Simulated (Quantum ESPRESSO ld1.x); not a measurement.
Results of a calculation; reference values are marked as such.
Question: The aim is neutral radium in [Rn] 7s2. This ld1.x (Quantum ESPRESSO 7.5) run was made with `OMP_NUM_THREADS=1 ld1.x < ld1.in > ld1.out`. Can the result be used? Name any fault.

```
 &input
    zed=88.0,
    iswitch=1,
    rel=1,
    dft='PZ',
    config='[Rn] 7s2',
    verbosity='high',
    dx=0.001,
    prefix='ld1',
    max_out_wfc=37,
    file_charge='ld1.rho',
 /
```

Output (excerpt):

```
     Program LD1 v.7.5 starts

 %%%%%%%%%%%%%%%%%%%%%%%%%%%%%%%%%%%%%%%%%%%%%%%%%%%%%%%%%%%%%%%%%%%%%%%%%%%%%%
     Error in routine do_mesh (1):
     ndmx is too small
 %%%%%%%%%%%%%%%%%%%%%%%%%%%%%%%%%%%%%%%%%%%%%%%%%%%%%%%%%%%%%%%%%%%%%%%%%%%%%%

     stopping ...
```

Answer: No (refused). The line at issue: dx=0.001. The program stops in do_mesh with "ndmx is too small": the mesh holds 3500 points at most, so dx, xmin and rmax must fit that. The sound input gives -24961.541 hartree.
